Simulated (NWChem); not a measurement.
System: C2H5AgO; SMILES of its parts C=C.[OH][Ag]

The following NWChem deck was run.

```
start job
memory heap 200 mb stack 700 mb global 900 mb
geometry units angstroms
  Ag     0.068849     0.141768     0.063411
  O      1.267667     1.463094     0.936125
  H      1.103808     2.398727     1.042593
  C     -0.716771    -1.330049    -1.402371
  C     -1.318303    -1.570684    -0.210865
  H     -1.223366    -0.772565    -2.177774
  H      0.143393    -1.905284    -1.717670
  H     -0.951730    -2.343372     0.451529
  H     -2.317597    -1.210296    -0.010340
end
basis spherical
  * library def2-svp
end
ecp
  Ag library def2-ecp
end
dft
  xc pbe0
  iterations 150
end
driver
  maxiter 120
end
task dft optimize
```

Not confirmed as a minimum by frequencies. def2 effective core potentials on Ag; no spin-orbit coupling.

The level has its own optimisation.

Question: Predict the main results of this run. (PBE0/def2-SVP with def2 effective core potentials on Ag.) Quantities: r Ag–O (Å); r Ag–C (Å); r H–O (Å); r C–C (Å); dipole (D).

Answer: The r Ag–O (Å) is 1.972. The r Ag–C (Å) comes out as 2.219. The r H–O (Å) is 0.964 and the r C–C (Å) is 1.369. The dipole (D) is 5.04.
